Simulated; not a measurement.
Species: No2+. Configuration: [Rn] 5f(5/2: 6, 7/2: 7) 7p(1/2: 1, 3/2: 0) (not the ground configuration). Method: Dirac Kohn-Sham, relativistic LDA (MacDonald-Vosko exchange, VWN5 correlation), spin-unpolarised, spherical densities, finite nucleus; Fermi nuclear charge, rms radius 5.9 fm (estimated from 0.836 A^(1/3) + 0.57 fm); computed with a radial shooting solver on a logarithmic mesh with Libxc functionals.

Radial electron density D(r) = 4 pi r^2 rho(r):

```
   r/bohr * D(r) (the largest magnitude, 201, reaches the edge; | marks zero)
 0.002117 |                       *
 0.002484 |                           *
 0.002915 |                               *
 0.003421 |                                   *
 0.004015 |                                      *
 0.004711 |                                         *
 0.005573 |                                            *
  0.00654 |                                             *
 0.007675 |                                             *
 0.009007 |                                            *
  0.01057 |                                          *
   0.0124 |                                        *
  0.01467 |                                       *
  0.01722 |                                       *
  0.02021 |                                         *
  0.02371 |                                             *
  0.02783 |                                                  *
  0.03292 |                                                      *
  0.03863 |                                                      *
  0.04533 |                                                   *
   0.0532 |                                               *
  0.06243 |                                            *
  0.07326 |                                              *
  0.08666 |                                                   *
   0.1017 |                                                      *
   0.1193 |                                                   *
     0.14 |                                           *
   0.1643 |                                    *
   0.1929 |                                    *
   0.2281 |                                        *
   0.2677 |                                        *
   0.3142 |                                *
   0.3687 |                      *
   0.4327 |                *
   0.5118 |              *
   0.6006 |              *
   0.7048 |            *
   0.8271 |         *
   0.9707 |       *
    1.139 |     *
    1.347 |   *
    1.581 |  *
    1.856 |*
    2.178 |*
    2.555 *
    2.999 *
    3.547 *
    4.163 *
    4.885 *
    5.733 *
    6.728 *
    7.895 *
    9.339 *
```

D(r) has 5 maxima, at r = 0.00720, 0.0362, 0.103, 0.247, 0.541 bohr, and minima at 0.0156, 0.0634, 0.178, 0.520 bohr, inside which lie 2.14, 10.73, 30.27, 64.54 electrons.

Cost: the run behind this took 0.18 s of wall time on one thread (processor not recorded).
